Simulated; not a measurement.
Match the barriers

Saddle point of CH$_{6}$F$_{2}$OSi, singlet (CH₄F₂OSi ([CH3][O][SiH]([F])[F]) + H₂ → SiH₂F₂ ([F][SiH2][F]) + CH₄O ([CH3][OH]); bonds formed: Si1–H8, O2–H7; bonds broken: Si1–O2, H7–H8), PBE0-D4/def2-TZVP structure:

Si1  (0.263, 0.293, 1.262)
O2  (0.418, -0.038, -0.485)
C3  (-0.565, -0.082, -1.523)
F4  (-0.916, 1.374, 0.996)
F5  (-0.587, -0.793, 2.064)
H6  (1.183, 1.161, 2.020)
H7  (1.113, -0.794, -0.046)
H8  (1.506, -0.869, 1.036)
H9  (-0.054, -0.002, -2.482)
H10  (-1.128, -1.015, -1.466)
H11  (-1.234, 0.764, -1.376)
(Å)

Computed with an electronic-structure code (basis: def2-TZVPP, with def2-QZVPP for the basis limit); correlated methods freeze the cores. Extrapolation: Hartree–Fock as exp(−7.88 √X), correlation as X^−2.97. Four methods, as single points on the PBE0-D4 structures, gave these electronic barriers from the start structure: 188.4, 202.2, 234.0, 279.1 kJ/mol.

(1) The methods were, in alphabetical order, BHLYP-D4, HF, PBE-D4, r2SCAN-D4. Which gave which? (Judge from chemistry; the calculation decides.)

T1 diagnostic: at most 0.012.

## Answers

(1) Computed: PBE-D4 188.4; r2SCAN-D4 202.2; BHLYP-D4 234.0; HF 279.1 kJ/mol. For comparison, CCSD(T) at an estimated basis limit (MP2 extrapolated from triple and quadruple zeta, plus CCSD(T) − MP2 in triple zeta) gives 223.4 kJ/mol.

Labels in which every atom is bracketed show which atoms are joined, not bond orders.

For scale, one of the runs: CCSD(T)/def2-TZVPP, 250 basis functions, launched by `dft run in.yaml --threads 8 --pin off --events-out ev --progress --plain --max-ram 19148MiB`. Hardware: 8 CPU threads of an Arm Neoverse V1, shared host. Wall time 110 s; peak host memory 5.7 GiB.
